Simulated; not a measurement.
Consider the substitution at a C–N bond: `NC(O)[SeH]` + CH₃OH → `COC(O)[SeH]` + NH₃.

Gas-phase electronic energies from the program, PBE0-D4/def2-TZVP geometries. CCSD(T)/CBS adds triple-zeta CCSD(T) − MP2 to the extrapolated MP2 energy (def2 sets, frozen cores). This one scheme is used for every species. Functionals use def2-TZVPP. HSE06 is defined as in plane-wave codes. For Se outer-core shells are correlated without core-valence functions, which leaves a few kJ/mol of doubt a bond. Scalar relativity is left out up to krypton. Each species was taken in one conformer, which may not be the lowest.

```csv
level,ΔE (kcal/mol),difference from CCSD(T)/CBS
PBE-D4,0.0,1.8
revPBE-D4,0.2,2.0
PBE0-D4,-0.4,1.4
HSE06-D4,-0.3,1.5
ωB97M-V,-2.0,-0.2
r2SCAN,-0.7,1.1
HSE06,0.1,1.9
CCSD/def2-SVP,-1.8,0.0
HF/def2-TZVPP,-1.4,0.4
MP2/CBS(def2),-1.7,0.1
CCSD(T)/CBS,-1.8,0
```

Largest T1 diagnostic among the species: 0.011.

From BLYP to BHLYP (50 % exact exchange), in def2-TZVPP and without D4, ΔE moves by −1.3 kcal/mol. Leaving LDA and LC-ωPBE aside and taking each functional with its dispersion term where it has one, the values, not all of them listed here, spread over 2.4 kcal/mol, from ωB97X-V to revPBE-D4. LDA lies −1.3 kcal/mol from PBE without D4.

CCSD(T)/CBS has its own doubt, a few kJ/mol and more with outer-core shells, so smaller differences from it don't rank the levels.

Wall times of runs on species here (4 to 11 atoms): revPBE-D4/def2-TZVPP single point (4 runs), 0.56 to 2.3 s each; LC-wPBE/def2-TZVPP single point (3 runs), 0.75 to 3 s each; wB97M-V/def2-TZVPP single point (4 runs), 1.9 to 13 s each; PBE0-D4/def2-TZVP vibrational analysis (4 runs), 7.5 s to 2.9 min each. They ran on 2 to 4 threads of AMD EPYC 7R13 or Arm Neoverse V2 (where recorded). Some hosts were shared with other jobs. The program was a development build.
